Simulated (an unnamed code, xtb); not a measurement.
One start relaxed at several levels (xtb for GFN2-xTB, else the unnamed code in def2-TZVP; correlated levels with the program's default frozen cores; the unnamed code runs restricted): ZnHF, start shape: linear.

```xyz
3

Zn     0.0269     0.0569     0.0599
H      0.5010     1.0620     1.1178
F     -0.5278    -1.1189    -1.1777
```
Charge 0, spin multiplicity 1.

Bonds are judged by distance (1.2 times the sum of covalent radii, 1.32 for bridging hydrogen, 1.5 where pieces are held stiffly; atoms across a flat four-ring of two O, N, S or halogen bridges, and doubly bridged s-block atoms, are not joined).

```json
[
 {"level": "GFN2-xTB", "first stationary point": "minimum", "lowering from it (kcal/mol)": "0.0", "final structure": "same bonds, linear", "point group": "C∞v", "F–Zn bonds (Å)": "1.666", "Zn–H bonds (Å)": "1.446", "lowest mode (cm⁻¹)": "174", "rough cost (core-s, shared machine)": "-"},
 {"level": "HF", "first stationary point": "minimum", "lowering from it (kcal/mol)": "0.0", "final structure": "same bonds, linear", "point group": "C∞v", "F–Zn bonds (Å)": "1.757", "Zn–H bonds (Å)": "1.544", "lowest mode (cm⁻¹)": "442", "rough cost (core-s, shared machine)": "30"},
 {"level": "MP2", "first stationary point": "minimum", "lowering from it (kcal/mol)": "0.0", "final structure": "same bonds, linear", "point group": "C∞v", "F–Zn bonds (Å)": "1.745", "Zn–H bonds (Å)": "1.486", "lowest mode (cm⁻¹)": "476", "rough cost (core-s, shared machine)": "40"},
 {"level": "CCSD(T)", "first stationary point": "minimum", "lowering from it (kcal/mol)": "0.0", "final structure": "same bonds, linear", "point group": "C∞v", "F–Zn bonds (Å)": "(withheld)", "Zn–H bonds (Å)": "(withheld)", "lowest mode (cm⁻¹)": "(withheld)", "rough cost (core-s, shared machine)": "800"}
]
```

Q: Estimate the withheld CCSD(T) entries.

A: 
- CCSD(T), F–Zn bonds (Å): 1.752
- CCSD(T), Zn–H bonds (Å): 1.507
- CCSD(T), lowest mode (cm⁻¹): 451

MP2, CCSD(T): Frozen core orbitals: 6, fewer than the noble-gas cores hold.
